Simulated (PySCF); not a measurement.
Isomers C$_{9}$H$_{9}$FO$_{2}$:

A. SMILES CCOC(=O)c1ccc(F)cc1
B. `Fc1cccc(C(OCC)=O)c1`
C. `CCOC(=O)c1ccccc1F`

Spectrum 1. ¹³C{¹H} NMR (computed): δ 173.6 (C, d, J = 323.2 Hz), 168.3 (C), 138.8 (CH, d, J = 7.0 Hz), 129.3 (C), 120.0 (CH, d, J = 19.5 Hz), 61.7 (CH2), 15.3 (CH3).

Spectrum 2. ¹³C{¹H} NMR (computed): δ 170.6 (C, d, J = 331.9 Hz), 168.9 (C, d, J = 5.2 Hz), 141.1 (CH, d, J = 1.7 Hz), 140.5 (CH, d, J = 6.4 Hz), 127.9 (CH), 122.0 (CH, d, J = 20.6 Hz), 121.5 (C, d, J = 7.0 Hz), 61.2 (CH2), 15.7 (CH3).

Spectrum 3. ¹³C{¹H} NMR (computed): δ 169.9 (C, d, J = 315.3 Hz), 168.4 (C), 136.3 (C, d, J = 4.4 Hz), 135.0 (CH, d, J = 4.8 Hz), 131.8 (CH), 125.4 (CH, d, J = 18.9 Hz), 121.8 (CH, d, J = 20.2 Hz), 61.8 (CH2), 15.3 (CH3).

Theory: geometry: PBE0-D3(BJ)/def2-SVP, shielding tensors at PBE0/pcSseg-1 (GIAO), spin–spin couplings from B3LYP/pcJ-1 (spin–dipole term left out of most H,H and C,H couplings), in PySCF (fast rotation and ring inversion assumed for equivalent nuclei, single conformer, isolated molecule, relativity neglected).

References, each an isolated molecule treated in the same way: ¹³C against TMS. One-bond C–F couplings are unscaled and too large by tens of Hz. Shifts are as computed. Against solution values, carbons near 30 ppm lie about +2 ppm off and those near 130 ppm about +5 ppm (rms about the fit 1.9 ppm; single classes can miss by 10 ppm). Of 1328 compounds with measured shifts, 309 miss one by over three times the rms of a fit or turn the order of signals round; such compounds aren't used in these exercises. Signals without a measured value on file couldn't be tested in this way; 1H shifts scatter by 0.2 ppm about their fit, and single ones miss by 0.5 ppm.

Which spectrum belongs to which compound?

## Answers

1–A, 2–C, 3–B.

- Spectrum 1 (A): 7 ¹³C signals; δC 173.6 is an aromatic carbon bearing fluorine; δC 168.3 is an ester carbonyl carbon.
- Spectrum 2 (C): 9 ¹³C signals; δC 170.6 is an aromatic carbon bearing fluorine; δC 168.9 is an ester carbonyl carbon.
- Spectrum 3 (B): 9 ¹³C signals; δC 169.9 is an aromatic carbon bearing fluorine; δC 168.4 is an ester carbonyl carbon.

Wall-clock times with 21 atoms in the input: PBE0/pcSseg-1 NMR shielding (3 runs), 32 to 69 s each; B3LYP/pcJ-1 indirect spin-spin coupling (3 runs), 87 s to 3.4 min each. They ran on 2 threads of various AMD EPYC and Intel Xeon processors. Each time covers all that its run computed. The hosts were shared, so the times are rough.
